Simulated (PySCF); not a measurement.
Isomers of C5H13NSi2, mass 143.059 u with the commonest isotopes. Level of theory: PBE0/pcSseg-1 in PySCF (dipole) on a GFN2-xTB geometry, gas phase. One conformer each, none proved a minimum here; rigid rotors.

Question: Order these by out-of-plane moment Σ m c² = (Ia + Ib − Ic)/2, smallest first.
A. `[CH:1]#[C:2][C@@:3]([CH3:4])([CH2:5][SiH3:6])[NH:7][SiH3:8]` with C2–C3–C5–Si6 70°, C2–C3–N7–Si8 32°
B. `[CH3:1][CH2:2][C:3]1=[CH:4][C@H:5]1[N:6]([SiH3:7])[SiH3:8]` with C1–C2–C3–C4 -8°, C4–C5–N6–Si7 18°
C. `[CH3:1][NH:2][C@H:3]1[SiH2:4][CH:5]=[CH:6][CH2:7][SiH2:8]1` with C1–N2–C3–Si4 64°, N2–C3–Si4–C5 147°, C3–Si4–C5–C6 5°, C5–C6–C7–Si8 -38°, C6–C7–Si8–C3 59°

Answer: C (21.76 u·Å²), B (71.06 u·Å²), A (128.46 u·Å²).

Question: Order these by rotational constant B, largest first.
A. `[CH3:1][NH:2][C@H:3]1[SiH2:4][CH:5]=[CH:6][CH2:7][SiH2:8]1` with C1–N2–C3–Si4 64°, N2–C3–Si4–C5 147°, C3–Si4–C5–C6 5°, C5–C6–C7–Si8 -38°, C6–C7–Si8–C3 59°
B. `[CH:1]#[C:2][C@@:3]([CH3:4])([CH2:5][SiH3:6])[NH:7][SiH3:8]` with C2–C3–C5–Si6 70°, C2–C3–N7–Si8 32°
C. `[CH3:1][CH2:2][C:3]1=[CH:4][C@H:5]1[N:6]([SiH3:7])[SiH3:8]` with C1–C2–C3–C4 -8°, C4–C5–N6–Si7 18°

Answer: A (1093 MHz), B (1044 MHz), C (814.2 MHz).

Question: Order these by rotational constant A, largest first.
A. `[CH3:1][CH2:2][C:3]1=[CH:4][C@H:5]1[N:6]([SiH3:7])[SiH3:8]` with C1–C2–C3–C4 -8°, C4–C5–N6–Si7 18°
B. `[CH:1]#[C:2][C@@:3]([CH3:4])([CH2:5][SiH3:6])[NH:7][SiH3:8]` with C2–C3–C5–Si6 70°, C2–C3–N7–Si8 32°
C. `[CH3:1][NH:2][C@H:3]1[SiH2:4][CH:5]=[CH:6][CH2:7][SiH2:8]1` with C1–N2–C3–Si4 64°, N2–C3–Si4–C5 147°, C3–Si4–C5–C6 5°, C5–C6–C7–Si8 -38°, C6–C7–Si8–C3 59°

Answer: A (2274 MHz), C (2187 MHz), B (1591 MHz).

```json
{"SMILES": "C#C[C@@](C)(C[SiH3])N[SiH3]", "point group": "C1", "Ia (u·Å²)": "317.58", "Ib (u·Å²)": "484.15", "Ic (u·Å²)": "544.80", "κ": "-0.65", "μa (D)": "0.10", "μb (D)": "0.92", "μc (D)": "1.06"}
{"SMILES": "CCC1=C[C@H]1N([SiH3])[SiH3]", "point group": "C1", "Ia (u·Å²)": "222.20", "Ib (u·Å²)": "620.71", "Ic (u·Å²)": "700.79", "κ": "-0.88", "μa (D)": "1.49", "μb (D)": "0.32", "μc (D)": "0.21"}
{"SMILES": "CN[C@H]1[SiH2]C=CC[SiH2]1", "point group": "C1", "Ia (u·Å²)": "231.03", "Ib (u·Å²)": "462.23", "Ic (u·Å²)": "649.74", "κ": "-0.55", "μa (D)": "0.40", "μb (D)": "0.28", "μc (D)": "0.22"}
```

Run times: 3 timed runs behind this (PBE0/pcSseg-1 NMR shielding; inputs of 21 atoms) needed 47 s to 2.2 min of wall time each, on one thread of Intel Xeon Platinum 8375C or Intel Xeon at 2.5 GHz. The hosts were shared with other jobs.
